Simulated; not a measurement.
Reactions of C4H5NS, SMILES `Cc1cncs1`.

Gas-phase electronic energies from the program, PBE0-D4/def2-TZVP geometries. CBS: MP2 limit from def2 TZ/QZ plus the TZ coupled-cluster correction, frozen cores. This one scheme is used for every species, atoms too. Open shells (•) are unrestricted, without spin–orbit coupling. Spin–orbit coupling would lower the free atoms: a little for C, S. Bonds to Mg are less sure, by a few kJ/mol each and by 10 to 20 or more in all where they break to atoms, as the def2 sets lack core-valence functions. Each species was taken in one conformer, which may not be the lowest.

Problem. Order these by ΔE at CCSD(T)/CBS, lowest first. (Estimate.)
A. `Cc1cncs1` + H₂ → `c1cscn1` + CH₄
B. `Cc1cncs1` → `[CH2]` (triplet) + `c1cscn1`
C. `Cc1cncs1` → `Cc1cscn1`
D. `Cc1cncs1` → 4 C• + 5 H• + N• + S•
E. `Cc1cncs1` + `CCF` → `CCCF` + `c1cscn1`
F. `Cc1cncs1` + `C[CH2][Mg][F]` → `C[CH](C)[Mg][F]` + `c1cscn1`

Solution. A (-56.8 kJ/mol), C (-6.8 kJ/mol), E (+10.7 kJ/mol), F (+21.9 kJ/mol), B (+446.3 kJ/mol), D (+4740.4 kJ/mol).

Largest T1 diagnostic: 0.015, for `c1cscn1`.

Wall times of runs on species here (2 to 12 atoms): PBE0-D4/def2-TZVP relaxation (10 runs), 0.15 to 42 s each; PBE0-D4/def2-TZVP vibrational analysis (10 runs), 0.15 s to 3.6 min each. They ran on 2 to 4 threads of various AMD EPYC, Arm Neoverse and Intel Xeon processors (where recorded). Some hosts were shared with other jobs. The program was a development build.
